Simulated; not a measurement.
Relaxation of AlH2(NMe2) (C2H8AlN) with RKS PBE0-D4/def2-SVP.

```sh
$ dft run in.yaml --threads 4 --pin off --events-out ev --progress --plain --max-ram 3916MiB
```

```yaml
crystal:
  periodic: [false, false, false]
  atoms:
    - {symbol: Al, position_ang: [0.936030, 1.621500, 0.006870]}
    - {symbol: H, position_ang: [2.478500, 1.651900, 0.046200]}
    - {symbol: H, position_ang: [0.187390, 2.970790, -0.013140]}
    - {symbol: N, position_ang: [0.039220, 0.065670, -0.008490]}
    - {symbol: C, position_ang: [-0.492730, -0.577680, 1.187150]}
    - {symbol: C, position_ang: [-0.258410, -0.724940, -1.196590]}
    - {symbol: H, position_ang: [-1.580000, -0.694770, 1.124580]}
    - {symbol: H, position_ang: [-0.258450, 0.041030, 2.054890]}
    - {symbol: H, position_ang: [-0.051020, -1.569410, 1.333760]}
    - {symbol: H, position_ang: [0.156720, -0.221230, -2.070980]}
    - {symbol: H, position_ang: [0.181780, -1.725610, -1.127410]}
    - {symbol: H, position_ang: [-1.339020, -0.837250, -1.336830]}
basis:
  gaussian: {orbitals: def2-SVP}
hamiltonian: {xc: pbe0, dispersion: d4}
scf: {omitted_lower_state_checks: [starts]}
output: {orbitals: {seedname: orbitals}}
relax: {f_tol: 0.02, max_steps: 100}
```

Run time 21 s (4 threads of Arm Neoverse V1 on a shared host).

Positions (Å) and forces (eV/Å) at steps 1, 2, 3, 4, 5, 6, 7, 8, 9, 10, 11, 12, 13, 14 of 14:

```xyz
12
step=1 energy=-10278.7157 eV
Al    0.936    1.621    0.007   -0.305   -0.533   -0.020
H     2.478    1.652    0.046    0.756    0.000   -0.030
H     0.187    2.971   -0.013   -0.380    0.654    0.040
N     0.039    0.066   -0.008   -0.520   -0.904    0.002
C    -0.493   -0.578    1.187    0.518    0.807   -0.903
C    -0.258   -0.725   -1.197    0.453    0.871    0.884
H    -1.580   -0.695    1.125   -0.431   -0.068    0.101
H    -0.258    0.041    2.055   -0.046    0.043    0.515
H    -0.051   -1.569    1.334    0.139   -0.374    0.172
H     0.157   -0.221   -2.071    0.058   -0.020   -0.497
H     0.182   -1.726   -1.127    0.153   -0.407   -0.097
H    -1.339   -0.837   -1.337   -0.397   -0.070   -0.167
12
step=2 energy=-10278.7995 eV
Al    0.932    1.614    0.005   -0.044   -0.078   -0.003
H     2.515    1.639    0.003    0.142    0.007   -0.067
H     0.159    2.995    0.028   -0.065    0.125    0.065
N     0.033    0.055   -0.008   -0.236   -0.405    0.012
C    -0.496   -0.565    1.193    0.201    0.303   -0.523
C    -0.246   -0.721   -1.201    0.169    0.335    0.515
H    -1.592   -0.691    1.142   -0.150   -0.029    0.051
H    -0.275    0.042    2.083   -0.007    0.035    0.120
H    -0.056   -1.565    1.359    0.030   -0.123    0.082
H     0.167   -0.232   -2.097    0.034    0.011   -0.119
H     0.192   -1.733   -1.145    0.048   -0.145   -0.051
H    -1.332   -0.839   -1.362   -0.123   -0.037   -0.081
12
step=3 energy=-10278.8467 eV
Al    0.928    1.606    0.007    0.153    0.226   -0.030
H     2.530    1.639   -0.192   -0.296   -0.008   -0.084
H     0.151    3.005    0.212    0.132   -0.245    0.098
N     0.027    0.045   -0.005    0.041    0.079    0.018
C    -0.520   -0.548    1.185   -0.114   -0.034    0.067
C    -0.217   -0.729   -1.192    0.030   -0.111   -0.067
H    -1.622   -0.679    1.130    0.040   -0.009   -0.006
H    -0.320    0.068    2.082   -0.008    0.004   -0.082
H    -0.085   -1.550    1.391   -0.040    0.067   -0.016
H     0.214   -0.252   -2.091    0.008   -0.004    0.078
H     0.218   -1.750   -1.134   -0.026    0.032    0.006
H    -1.304   -0.853   -1.393    0.080    0.002    0.017
12
step=4 energy=-10278.9095 eV
Al    0.928    1.607    0.000    0.146    0.253    0.042
H     2.503    1.641   -0.375   -0.398    0.020   -0.090
H     0.167    2.980    0.405    0.217   -0.342    0.056
N     0.028    0.045   -0.006    0.089    0.163    0.010
C    -0.545   -0.529    1.179   -0.161   -0.057    0.179
C    -0.190   -0.743   -1.186    0.026   -0.170   -0.181
H    -1.646   -0.667    1.108    0.055    0.003   -0.030
H    -0.361    0.100    2.070   -0.021    0.000   -0.094
H    -0.112   -1.528    1.409   -0.042    0.092   -0.039
H     0.260   -0.273   -2.081    0.012   -0.019    0.085
H     0.241   -1.765   -1.112   -0.024    0.049    0.028
H    -1.273   -0.867   -1.411    0.101    0.008    0.034
12
step=5 energy=-10278.9929 eV
Al    0.931    1.607    0.010    0.136    0.174   -0.068
H     2.446    1.661   -0.556   -0.392    0.022   -0.041
H     0.212    2.939    0.569    0.201   -0.291    0.086
N     0.029    0.048   -0.004    0.076    0.133    0.005
C    -0.571   -0.515    1.176   -0.120   -0.035    0.102
C    -0.162   -0.754   -1.182    0.038   -0.113   -0.095
H    -1.669   -0.656    1.082    0.035    0.009   -0.036
H    -0.404    0.125    2.062   -0.032    0.010   -0.072
H    -0.140   -1.509    1.422   -0.041    0.066   -0.022
H     0.306   -0.292   -2.069    0.025   -0.017    0.078
H     0.262   -1.776   -1.087   -0.007    0.035    0.036
H    -1.241   -0.877   -1.424    0.081    0.005    0.028
12
step=6 energy=-10279.0808 eV
Al    0.923    1.614   -0.011    0.090    0.101    0.142
H     2.371    1.690   -0.698   -0.277    0.040   -0.129
H     0.282    2.882    0.742    0.155   -0.236    0.023
N     0.031    0.053   -0.008    0.014    0.054    0.019
C    -0.594   -0.497    1.170   -0.022    0.058   -0.047
C    -0.139   -0.771   -1.178    0.039    0.002    0.026
H    -1.686   -0.644    1.053   -0.017    0.009   -0.031
H    -0.440    0.155    2.045   -0.042    0.024   -0.023
H    -0.162   -1.486    1.429   -0.024    0.016    0.006
H     0.345   -0.316   -2.058    0.045   -0.031    0.007
H     0.282   -1.789   -1.056    0.016   -0.009    0.029
H    -1.212   -0.893   -1.430    0.022   -0.028   -0.021
12
step=7 energy=-10279.1625 eV
Al    0.930    1.600   -0.012    0.086    0.321    0.190
H     2.284    1.784   -0.851   -0.277   -0.082   -0.104
H     0.380    2.816    0.892    0.126   -0.299   -0.019
N     0.032    0.048   -0.007    0.013   -0.008   -0.021
C    -0.620   -0.484    1.165    0.034    0.059   -0.034
C    -0.117   -0.789   -1.172    0.032    0.046    0.020
H    -1.710   -0.627    1.029   -0.029    0.019   -0.055
H    -0.479    0.182    2.032   -0.045    0.024   -0.013
H    -0.200   -1.471    1.445   -0.016    0.002    0.006
H     0.390   -0.344   -2.043    0.037   -0.043    0.001
H     0.295   -1.808   -1.031    0.029   -0.017    0.045
H    -1.184   -0.908   -1.446    0.009   -0.023   -0.016
12
step=8 energy=-10279.2343 eV
Al    0.942    1.606    0.014    0.056    0.154   -0.096
H     2.172    1.774   -1.011   -0.292    0.036    0.099
H     0.431    2.744    1.025    0.210   -0.205   -0.027
N     0.040    0.060   -0.003   -0.015   -0.068   -0.031
C    -0.636   -0.467    1.158    0.011    0.046   -0.052
C    -0.090   -0.788   -1.164    0.053    0.061    0.073
H    -1.722   -0.609    0.993   -0.021    0.007   -0.027
H    -0.514    0.205    2.022   -0.045    0.016    0.008
H    -0.222   -1.453    1.449   -0.025   -0.003    0.023
H     0.434   -0.355   -2.031    0.035   -0.023    0.011
H     0.317   -1.806   -1.000    0.021   -0.009    0.032
H    -1.153   -0.911   -1.454    0.013   -0.011   -0.010
12
step=9 energy=-10279.2991 eV
Al    0.938    1.608    0.010    0.060    0.092   -0.067
H     2.039    1.839   -1.134   -0.217    0.020    0.101
H     0.564    2.665    1.152    0.136   -0.152   -0.054
N     0.042    0.060   -0.003    0.021    0.048    0.005
C    -0.659   -0.451    1.149   -0.005   -0.036    0.014
C    -0.064   -0.800   -1.156   -0.015    0.004    0.000
H    -1.741   -0.597    0.960   -0.006    0.017   -0.034
H    -0.560    0.229    2.011   -0.023    0.031   -0.036
H    -0.255   -1.434    1.465   -0.020   -0.003    0.001
H     0.474   -0.377   -2.019    0.041   -0.006    0.037
H     0.342   -1.814   -0.972    0.019    0.005    0.035
H    -1.120   -0.930   -1.465    0.010   -0.019   -0.003
12
step=10 energy=-10279.3428 eV
Al    0.936    1.609    0.007    0.031    0.054   -0.032
H     1.890    1.913   -1.235   -0.100    0.010    0.049
H     0.711    2.575    1.253    0.066   -0.066   -0.026
N     0.039    0.065   -0.003    0.003   -0.008    0.002
C    -0.683   -0.437    1.140   -0.004   -0.010    0.050
C    -0.040   -0.810   -1.146   -0.002    0.009   -0.042
H    -1.762   -0.581    0.929    0.009    0.018   -0.022
H    -0.599    0.254    1.995   -0.027    0.003   -0.030
H    -0.290   -1.419    1.473   -0.010    0.003   -0.008
H     0.517   -0.394   -2.001    0.018   -0.021    0.031
H     0.369   -1.819   -0.935    0.012    0.018    0.022
H    -1.088   -0.955   -1.477    0.005   -0.008    0.005
12
step=11 energy=-10279.3596 eV
Al    0.935    1.611    0.005    0.012    0.006   -0.006
H     1.730    1.999   -1.315   -0.016   -0.001    0.013
H     0.872    2.484    1.330    0.007   -0.007   -0.008
N     0.041    0.066    0.000   -0.001    0.033   -0.006
C    -0.707   -0.425    1.132    0.007   -0.028   -0.079
C    -0.017   -0.822   -1.136   -0.015   -0.019    0.081
H    -1.779   -0.560    0.887    0.004   -0.006    0.020
H    -0.642    0.272    1.980   -0.001    0.024    0.031
H    -0.329   -1.408    1.475   -0.013   -0.006    0.019
H     0.556   -0.417   -1.983    0.024    0.016   -0.029
H     0.398   -1.821   -0.896   -0.007   -0.003   -0.021
H    -1.058   -0.980   -1.479    0.000   -0.009   -0.016
12
step=12 energy=-10279.3592 eV rejected
Al    0.937    1.614    0.005    0.014    0.030   -0.005
H     1.721    2.008   -1.319   -0.007   -0.003    0.005
H     0.886    2.483    1.333    0.002   -0.005   -0.003
N     0.040    0.073   -0.001   -0.042   -0.108    0.006
C    -0.708   -0.427    1.125    0.000    0.089    0.121
C    -0.017   -0.823   -1.129    0.046    0.066   -0.130
H    -1.780   -0.564    0.884   -0.012   -0.002   -0.016
H    -0.647    0.269    1.978   -0.008   -0.019   -0.015
H    -0.329   -1.409    1.471    0.010   -0.012   -0.006
H     0.560   -0.423   -1.979   -0.010   -0.019    0.017
H     0.394   -1.822   -0.888    0.011   -0.015    0.018
H    -1.057   -0.980   -1.479   -0.006   -0.002    0.007
12
step=13 energy=-10279.3600 eV
Al    0.936    1.611    0.005   -0.002    0.003   -0.001
H     1.724    2.002   -1.317   -0.001    0.002   -0.004
H     0.878    2.482    1.331    0.006   -0.001    0.003
N     0.040    0.067    0.000   -0.008   -0.010    0.002
C    -0.707   -0.425    1.131    0.005    0.003   -0.010
C    -0.016   -0.822   -1.135    0.000    0.005    0.009
H    -1.780   -0.561    0.888   -0.002   -0.001    0.003
H    -0.644    0.273    1.980   -0.001    0.002    0.001
H    -0.330   -1.408    1.477   -0.002    0.000    0.005
H     0.559   -0.418   -1.982    0.004    0.001    0.000
H     0.397   -1.822   -0.896    0.000   -0.002   -0.003
H    -1.056   -0.980   -1.482    0.002   -0.002   -0.005
12
step=14 energy=-10279.3601 eV
Al    0.933    1.613    0.003    0.017   -0.007    0.008
H     1.711    2.008   -1.323   -0.004    0.004   -0.004
H     0.896    2.473    1.337   -0.006    0.004   -0.003
N     0.038    0.068   -0.001   -0.008   -0.010    0.002
C    -0.710   -0.424    1.130    0.001    0.005    0.002
C    -0.014   -0.823   -1.134    0.000    0.007   -0.006
H    -1.782   -0.562    0.887   -0.001    0.000    0.000
H    -0.649    0.276    1.978    0.000   -0.002   -0.002
H    -0.333   -1.406    1.480    0.001    0.001    0.000
H     0.564   -0.418   -1.980   -0.001   -0.001    0.003
H     0.400   -1.822   -0.894    0.001    0.001    0.002
H    -1.053   -0.982   -1.486    0.000    0.000   -0.001
```
